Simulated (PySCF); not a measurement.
Telling isomers of C8H6O2 apart by NMR

Method: structure optimised with PBE0-D3(BJ)/def2-SVP, B3LYP/pcJ-1 coupling constants (spin–dipole term left out of most H,H and C,H couplings), NMR shieldings at PBE0/pcSseg-1/GIAO, in PySCF (in vacuum, one conformer, rapidly exchanging positions averaged, non-relativistic Hamiltonian).

Chemical shifts δ = σref − σ; ¹H (σref 31.27) and ¹³C (σref 184.41) vs TMS, all at this level. Multiplet labels drop J under 1 Hz and among equivalent protons, and merge close values. Unscaled 3J(H,H) run several per cent high. Shifts are as computed. Against solution values, carbons near 30 ppm lie about +2 ppm off and those near 130 ppm about +5 ppm. Of 1211 compounds with measured shifts, 218 miss one by over three times the rms of a fit or turn the order of signals round; such compounds aren't used in these exercises.

(1) Tabulate the signals of `c1coc(-c2ccoc2)c1`, `O=C1OCc2ccccc21` and their relative energies.

(2) What is the quickest way to tell c1coc(-c2ccoc2)c1 from O=C1OCc2ccccc21?

Answers

(1) 
```json
{"SMILES": "c1coc(-c2ccoc2)c1", "carbon types": "2×C 6×CH", "δC": "152.3, 146.9, 144.3, 142.0, 123.1, 116.9, 112.7, 110.4", "δH": "7.82 (d, 1H), 7.33 (dd, 1H), 7.32 (d, 1H), 6.75 (d, 1H), 6.62 (m, 1H), 6.59 (m, 1H)", "E rel. (kcal/mol)": "40.3"}
{"SMILES": "O=C1OCc2ccccc21", "carbon types": "3×C 4×CH 1×CH2", "δC": "171.4, 152.1, 138.7, 134.1, 132.8, 131.4, 126.6, 69.3", "δH": "8.17 (m, 1H), 7.72 (m, 1H), 7.66 (m, 1H), 7.50 (m, 1H), 5.13 (t, 2H)", "E rel. (kcal/mol)": "0.0"}
```

Energies are electronic energies at PBE0/pcSseg-1 on these geometries, without zero-point or thermal terms, each for the one conformer computed, which needn't be the lowest.

(2) Both give the same number of carbon signals, but DEPT or the intensities differ. The first has an aromatic CH at 110.4 ppm, the second an sp3 CH2 bonded to O, on an aromatic ring at 69.3 ppm. Their most deshielded carbons lie at 152.3 and 171.4 ppm.

Wall time of the runs with 16 atoms in the input: PBE0/pcSseg-1 NMR shielding (2 runs), 44 to 73 s each; B3LYP/pcJ-1 indirect spin-spin coupling (2 runs), 89 s to 2 min each. They ran on one thread (processor not recorded). The times give a sense of scale, and aren't a controlled comparison.
